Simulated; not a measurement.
`[SiH3][NH][SbH2]` + `C[SiH2]O` → `C[SiH](O)[SbH2]` + `N[SiH3]`  (formal exchange of groups at the Sb–N bond)

Gas-phase electronic energies from the program, PBE0-D4/def2-TZVP geometries. CCSD(T)/CBS adds triple-zeta CCSD(T) − MP2 to the extrapolated MP2 energy (def2 sets, frozen cores). This one scheme is used for every species. Functionals use def2-TZVPP. B3LYP here is the variant with VWN-RPA as its local correlation; programs differ in this. Elements past krypton have def2 core potentials. For Sb outer-core shells are correlated without core-valence functions, which leaves a few kJ/mol of doubt a bond. Each species was taken in one conformer, which may not be the lowest.

```tsv
level	ΔE (kJ/mol)	difference from CCSD(T)/CBS
PBE-D4	-51.3	-10.5
r2SCAN-D4	-45.7	-4.9
PBE0-D4	-51.9	-11.1
B3LYP-D4	-40.4	0.4
ωB97X-V	-38.7	2.1
ωB97M-V	-40.9	-0.1
B2PLYP	-37.8	3.0
PBE	-50.9	-10.1
r2SCAN	-45.5	-4.7
PBE0	-51.3	-10.5
B3LYP	-39.9	0.9
HF/def2-TZVPP	-30.3	10.5
MP2/def2-TZVPP	-38.9	1.9
SCS-MP2/def2-TZVPP	-31.7	9.1
CCSD/def2-TZVPP	-37.1	3.7
CCSD(T)/def2-TZVPP	-37.4	3.4
HF/def2-QZVPP	-27.9	12.9
MP2/def2-QZVPP	-40.0	0.8
SCS-MP2/def2-QZVPP	-32.9	7.9
HF/CBS(def2)	-27.5	13.3
MP2/CBS(def2)	-42.3	-1.5
CCSD/CBS(def2)	-40.5	0.3
CCSD(T)/CBS	-40.8	0
```

Largest T1 diagnostic among the species: 0.013.

In def2-TZVPP, CCSD(T) changes the Hartree–Fock value by −7.1 kJ/mol (the triples alone add −0.3 kJ/mol) and MP2 changes it by −8.6 kJ/mol.

CCSD(T)/CBS has its own doubt, a few kJ/mol and more with outer-core shells, so smaller differences from it don't rank the levels.

Wall times of runs on species here (7 to 11 atoms): PBE0-D4/def2-TZVPP single point (4 runs), 0.6 to 4.1 s each; wB97X-V/def2-TZVPP single point (4 runs), 1.8 to 12 s each; MP2/def2-QZVPP single point (2 runs), 23 to 24 s each; PBE0-D4/def2-TZVP vibrational analysis (3 runs), 15 s to 2.7 min each. They ran on 2 to 4 threads of Arm Neoverse V1 or Arm Neoverse V2 (where recorded). Some hosts were shared with other jobs. The program was a development build.
